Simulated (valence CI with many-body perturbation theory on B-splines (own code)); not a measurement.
# Level structure of Fm XXXV

Calculated by relativistic CI+MBPT: six valence electrons over a frozen Dirac-Fock core [Kr] 4d10 4f14, a basis of 9 s, 9 p, 8 d, 6 f, 3 g, 1 h functions for each j, with the one-electron correlation potential Σ1, the two-electron term Σ2, the three-electron term Σ3, Breit, model QED; selected CI, second order for the rest, scaled by the run's own slope (own B-spline code, finite nucleus).

The last digits are not significant, and no measured levels were compared; by estimate large intervals hold to a few tenths of a per cent, small ones and those within an open d or f shell to about a per cent. Among the levels kept, up to 320 cm⁻¹ of a level comes from second order outside the variational space, and about a tenth of that is noise between levels of different J, which matters for small intervals. The list stops below the first excitations out of the core.

Levels 1 to 14 of 14, with energies above the lowest level, (5s^2 5p1/2^2 5p3/2^2) J=2. "Leading %" is the weight of the configuration and term that name the level; weights of strongly mixed levels are sums over their largest components and can fall short. In the jj column 3d3/2^4 stands for four electrons in 3d with j = 3/2. Lifetimes count E1, E2, E3, M1 and M2 decay at the calculated energies, and are blank where another channel may lead or the interval is too uncertain; long ones can be off by a factor of two.

| No. | Configuration | Term | J | E (cm⁻¹) | Leading % | g | Lifetime | Leading jj |
| --- | --- | --- | --- | --- | --- | --- | --- | --- |
| 1 | 5s2 5p4 | 3P | 2 | 0 | 68 | 1.339 |  | 5s^2 5p1/2^2 5p3/2^2 (99 %) |
| 2 | 5s2 5p4 | 1S | 0 | 51372 | 64 |  | 220 ms | 5s^2 5p1/2^2 5p3/2^2 (99 %) |
| 3 | 5s2 5p4 | 3P | 1 | 962300 | 99 | 1.499 | 52.4 ns | 5s^2 5p1/2 5p3/2^3 (99 %) |
| 4 | 5s2 5p4 | 1D | 2 | 987000 | 68 | 1.155 | 86.4 ns | 5s^2 5p1/2 5p3/2^3 (99 %) |
| 5 | 5s2 5p3 5d | 3D° | 2 | 1033500 | 32 | 1.048 | 55.2 ps | 5s^2 5p1/2^2 5p3/2 5d3/2 (99 %) |
| 6 | 5s2 5p3 5d | 3P° | 0 | 1048800 | 62 |  | 10.9 μs | 5s^2 5p1/2^2 5p3/2 5d3/2 (99 %) |
| 7 | 5s2 5p3 5d | 3D° | 1 | 1053200 | 32 | 1.121 | 22.3 ps | 5s^2 5p1/2^2 5p3/2 5d3/2 (98 %) |
| 8 | 5s2 5p3 5d | 3F° | 3 | 1056000 | 28 | 1.100 | 584 ps | 5s^2 5p1/2^2 5p3/2 5d3/2 (97 %) |
| 9 | 5s2 5p3 5d | 3F° | 4 | 1213800 | 50 | 1.258 | 18.8 μs | 5s^2 5p1/2^2 5p3/2 5d5/2 (99 %) |
| 10 | 5s2 5p3 5d | 3D° | 2 | 1234500 | 33 | 1.248 | 4.64 ps | 5s^2 5p1/2^2 5p3/2 5d5/2 (97 %) |
| 11 | 5s2 5p3 5d | 3D° | 3 | 1294600 | 42 | 1.204 | 1.36 ps | 5s^2 5p1/2^2 5p3/2 5d5/2 (96 %) |
| 12 | 5s2 5p3 5d | 3D° | 1 | 1315200 | 35 | 1.053 | 2.26 ps | 5s^2 5p1/2^2 5p3/2 5d5/2 (98 %) |
| 13 | 5s 5p5 | 3P° | 2 | 1662500 | 93 | 1.487 | 1.54 ps | 5s 5p1/2^2 5p3/2^3 (93 %) |
| 14 | 5s 5p5 | 1P° | 1 | 1732400 | 54 | 1.177 | 812 fs | 5s 5p1/2^2 5p3/2^3 (90 %) |

The ionisation energy to 5s2 5p3 2P°_3/2 of the next ion comes out as 1187.4 eV (NIST: 1190 ± 60 eV (theoretical)). All 14 levels together are meant to be complete up to 1924700 cm⁻¹.

Run time: the calculation behind this needed 7 min of wall time on one thread of Intel Xeon at 2.3 GHz. The host was shared with other jobs.
